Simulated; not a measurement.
Molecule: bromo(trifluoro)methane, CBrF$_{3}$ (charge 0, singlet). 
Geometry from a B3LYP-D3(BJ)/def2-TZVP optimisation:
```xyz
5

F     -1.1956    -0.7173    -1.1179
C     -0.8186    -0.0586    -0.0267
F     -1.2666    -0.7099     1.0419
F     -1.3644     1.1531    -0.0488
Br     1.1243     0.0805     0.0367
```

Property: vertical triplet-singlet gap (E(triplet) - E(singlet); each state is the SCF solution reached for its spin; the molecule has degenerate orbitals, so one determinant may break the symmetry), in eV. Correlated levels leave the core frozen unless marked. Open shells are spin-unrestricted. Spin-orbit coupling is left out. The frozen core is the preceding noble-gas configuration, with the filled d and f shells of earlier blocks. No relativistic terms. CBS(X,Y): correlation extrapolated as X^-3; Hartree-Fock from the larger set.

```csv
level,program,vertical triplet-singlet gap (eV)
r2SCAN/def2-TZVPD,unnamed code,5.57
```

**Question.** What does CCSD(T)/CBS(aug-cc-pVTZ,aug-cc-pVQZ) give?

**Answer.** 5.73 eV, so r2SCAN/def2-TZVPD differs from it by -0.16 eV.
